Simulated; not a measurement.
Tm XIV, 56 electrons, occupied as [Kr] 4d10 4f9 5s1.

Calculated with a radial shooting solver on a logarithmic mesh with Libxc functionals: Dirac Kohn-Sham, PBE, spin-unpolarised, spherical densities, finite nucleus; open shells fill j = l - 1/2 first; Fermi nuclear charge, rms radius 5.2256 fm.

Energy parts (hartree):
part                       energy
total                 -13526.0779
kinetic                14978.5679
electron-nucleus      -32971.0768
Hartree                 4743.7254
exchange-correlation    -277.2945

Orbitals (lengths in bohr, moments of r in powers of bohr):
| orbital | occ. | eigenvalue (hartree) | <r^2> | <r> | <1/r> | <r^4> |
|---|---|---|---|---|---|---|
| 1s1/2 | 2 | -2185.625 | 0.0005486 | 0.02001 | 79.07 | 8.082e-07 |
| 2s1/2 | 2 | -376.7383 | 0.008457 | 0.08430 | 19.05 | 0.0001243 |
| 2p1/2 | 2 | -359.6051 | 0.006088 | 0.07007 | 19.03 | 0.00007587 |
| 2p3/2 | 4 | -323.5784 | 0.007304 | 0.07746 | 16.42 | 0.0001046 |
| 3s1/2 | 2 | -92.28978 | 0.05568 | 0.2205 | 6.981 | 0.004687 |
| 3p1/2 | 2 | -84.73902 | 0.05144 | 0.2102 | 6.897 | 0.004193 |
| 3p3/2 | 4 | -77.12825 | 0.05822 | 0.2240 | 6.230 | 0.005323 |
| 3d3/2 | 4 | -64.22975 | 0.04573 | 0.1972 | 6.116 | 0.003717 |
| 3d5/2 | 6 | -62.56635 | 0.04760 | 0.2015 | 5.953 | 0.004000 |
| 4s1/2 | 2 | -25.87277 | 0.2753 | 0.4939 | 2.944 | 0.1095 |
| 4p1/2 | 2 | -22.81934 | 0.2854 | 0.5009 | 2.840 | 0.1206 |
| 4p3/2 | 4 | -21.06039 | 0.3200 | 0.5308 | 2.613 | 0.1512 |
| 4d3/2 | 4 | -16.00874 | 0.3489 | 0.5499 | 2.413 | 0.1917 |
| 4d5/2 | 6 | -15.67959 | 0.3612 | 0.5596 | 2.359 | 0.2051 |
| 5s1/2 | 1 | -10.09531 | 1.215 | 1.045 | 1.310 | 2.030 |
| 4f5/2 | 6 | -9.41918 | 0.4473 | 0.6120 | 1.993 | 0.3769 |
| 4f7/2 | 3 | -9.35869 | 0.4546 | 0.6171 | 1.974 | 0.3884 |

The highest occupied level is 4f7/2 at -254.66 eV. The density falls to 0.001 e/bohr^3 at r = 2.01 bohr. For comparison, the ionisation energy in NIST's Atomic Spectra Database is 295 eV (theoretical). In exact Kohn-Sham theory the highest level is minus the ionisation energy, but local and semilocal functionals leave it too shallow, through self-interaction and a potential that decays too fast; potentials with the right tail come closer.

Beside tabulated values, note that spin-unpolarised runs miss the spin-polarisation part of the exchange energy of open shells.

Timing: the run behind this took 0.14 s of wall time on one thread (processor not recorded).
